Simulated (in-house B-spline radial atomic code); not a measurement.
## Solving the quasi-particle equation for 7s up of Lr²⁺

Configuration [Rn] 5f14 7s1, highest spin, start r2SCAN; correlation leaves out the 12 deepest shells. Computed with a B-spline radial code for spherical atoms: all electrons, scalar-relativistic (spin-free one-electron X2C), finite nucleus, each spin shell either full or empty, empty states to l = 9 with an (l + 1/2)⁻⁴ tail; G0W0 by contour deformation at full frequency.

RPA overbinds a lone outer s electron by self-correlation, and G0W0 tends to as well.

At the mean-field level ε = -18.63 eV the matrix elements are Σx = -11.614 eV, v_xc = -9.559 eV and Σc(ε) = -1.735 eV, and the slope of the correlation self-energy is dΣc/dω = -0.0800. The quasi-particle energy solves E = ε + Σx − v_xc + Σc(E).

Q: What does the linearised equation give?

A: Z = 1/(1 − dΣc/dω) = 1/1.0800 = 0.9259. The first-order shift is Σx − v_xc + Σc(ε) = -11.614 − (-9.559) + (-1.735) = -3.790 eV, so E ≈ ε + Z × shift = -18.63 + 0.9259 × (-3.790) = -22.139 eV.

Q: How does that compare with the full solution and with static screening?

A: Solving the equation at full frequency dependence gives E = -22.188 eV, where Σc = -1.503 eV and the weight is 0.946; the linearised value is off by 48 meV. Leaving Z out would give -22.420 eV. Static COHSEX puts -3.088 eV in place of Σc and gives -23.773 eV, 1.59 eV deeper.

Cost: the run behind this took 5.4 s of wall time on one thread of Arm Neoverse V1. The host was shared with other jobs, which can slow a run.
